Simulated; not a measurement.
Reactions of `C[Si](C)(N)O`.

Isolated molecules relaxed with PBE0-D4/def2-TZVP; ΔE leaves out vibrations. CCSD(T)/CBS adds triple-zeta CCSD(T) − MP2 to the extrapolated MP2 energy (def2 sets, frozen cores). This one scheme is used for every species. def2 core potentials past Kr. For Au, Te outer-core shells are correlated without core-valence functions, which leaves a few kJ/mol of doubt a bond. One conformer a species, not always the lowest.

Problem. Order these by ΔE at CCSD(T)/CBS, lowest first. (Best estimate.)
A. `C[Si](C)(N)O` → `CN(C)[SiH2]O`
B. `C[Si](C)(N)O` + `CO[Si](N)(F)F` → `CN[Si](F)(F)OC` + `C[SiH](N)O`
C. `C[Si](C)(N)O` + `[OH][Au]` → `C[O][Au]` + `C[SiH](N)O`
D. `C[Si](C)(N)O` + `B[TeH]` → `B[Te]C` + `C[SiH](N)O`
E. `C[Si](C)(N)O` + H–F → `C[Si](N)(O)F` + CH₄
F. `C[Si](C)(N)O` + `N=CO` → `C/N=C/O` + `C[SiH](N)O`

Solution. E (-165.7 kJ/mol), D (+35.0 kJ/mol), F (+74.1 kJ/mol), B (+89.9 kJ/mol), C (+107.0 kJ/mol), A (+165.5 kJ/mol).

Largest T1 diagnostic: 0.033, for `C[O][Au]`, so its coupled-cluster energy is less sure.

Wall times of runs on species here: PBE0-D4/def2-TZVP vibrational analysis (12 runs), 1.2 s to 4 min each. They ran on 2 to 4 threads of various AMD EPYC, Arm Neoverse and Intel Xeon processors (where recorded). Some shared hosts; development build.
